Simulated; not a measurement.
# Match the barriers

Saddle point of CH$_{7}$BF$_{2}$Si, closed shell (CH₃BF₂ ([CH3][B]([F])[F]) + SiH₄ → BSiH₃F₂ ([F][B]([F])[SiH3]) + CH₄; bonds formed: B1–Si6, C2–H5; bonds broken: B1–C2, H5–Si6), PBE0-D4/def2-TZVP structure:

B1  (-0.504, -0.273, -0.541)
C2  (0.824, 0.668, -1.268)
F3  (-0.387, -1.548, -1.001)
F4  (-1.658, 0.400, -0.799)
H5  (0.458, 0.292, 0.066)
Si6  (-0.403, -0.435, 1.667)
H7  (0.397, 0.501, -2.260)
H8  (1.820, 0.228, -1.225)
H9  (0.844, 1.738, -1.062)
H10  (0.782, -1.166, 2.189)
H11  (-1.626, -1.259, 1.837)
H12  (-0.547, 0.853, 2.396)
(Å)

Computed with an electronic-structure code (basis: def2-TZVPP, with def2-QZVPP for the basis limit); correlated methods freeze the cores. Extrapolation: Hartree–Fock as exp(−7.88 √X), correlation as X^−2.97. Four methods, as single points on the PBE0-D4 structures, gave these electronic barriers from the start structure: 209.1, 219.4, 237.8, 333.9 kJ/mol.

Q: The methods were, in alphabetical order, BLYP-D4, HF, MP2, PBE0-D4. Which gave which? (Judge from chemistry; the calculation decides.)

A: The calculation gives: PBE0-D4 209.1; BLYP-D4 219.4; MP2 237.8; HF 333.9 kJ/mol. For comparison, CCSD(T) at an estimated basis limit (MP2 extrapolated from triple and quadruple zeta, plus CCSD(T) − MP2 in triple zeta) gives 240.2 kJ/mol.

T1 diagnostic: at most 0.013. The start structure is not quite a true minimum (one mode of 27i cm⁻¹). The end structure is not quite a true minimum (one mode of 68i cm⁻¹).

Labels in which every atom is bracketed show which atoms are joined, not bond orders.

For scale, one of the runs: CCSD(T)/def2-TZVPP, 264 basis functions, launched by `dft run in.yaml --threads 8 --pin off --events-out ev --progress --plain --max-ram 19148MiB`. Hardware: 8 CPU threads of an AMD EPYC 7R43, shared host. Wall time 99 s; peak host memory 6.7 GiB.
